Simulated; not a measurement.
Basis sets compared for Dy(fmdH)3 (C₃H₉DyN₆). Charge 0, multiplicity 6. Geometry PBE-D4/def2-SVP. The program on 4 threads of Intel Xeon on a shared host; times are rough, and most runs start from earlier orbitals.

```xyz
19

Dy    0.017   -0.043    0.013
N     0.959    2.011    0.741
C     1.729    2.100   -0.342
N     1.712    1.085   -1.206
H     0.994    2.825    1.356
H     2.366    3.002   -0.525
H     2.303    1.218   -2.027
N    -2.198    0.224    0.822
C    -2.675    0.443   -0.403
N    -1.831    0.337   -1.429
H    -2.883    0.341    1.570
H    -3.749    0.714   -0.565
H    -2.244    0.537   -2.341
N     0.978   -1.516    1.595
C     0.945   -2.541    0.745
N     0.449   -2.318   -0.471
H     1.370   -1.733    2.513
H     1.320   -3.552    1.042
H     0.439   -3.134   -1.086
```

In the def2 sets Dy takes a core potential; there is no spin–orbit coupling. With an open 4f shell the SCF may have ended on a state above the lowest. No other spin state of charge 0 was run.

```tsv
level	functions	energy (Eh)	HOMO (eV)	LUMO (eV)	wall time
PBE-D4/def2-SVP	248	-1332.1249	-4.41	-3.60	41 s
PBE0-D4/def2-SVP	248	-1331.9649	-5.90	-0.08	2.2 min
```

(1) Estimate the rows for PBE-D4/def2-TZVP (with forces), PBE0-D4/def2-TZVP (with forces).

## Answers

(1) 
```json
{"level": "PBE-D4/def2-TZVP (with forces)", "functions": "425", "energy (Eh)": "-1332.6568", "HOMO (eV)": "-4.69", "LUMO (eV)": "-3.86", "wall time": "2.5 min"}
{"level": "PBE0-D4/def2-TZVP (with forces)", "functions": "425", "energy (Eh)": "-1332.4873", "HOMO (eV)": "-6.12", "LUMO (eV)": "-0.29", "wall time": "9.2 min"}
```
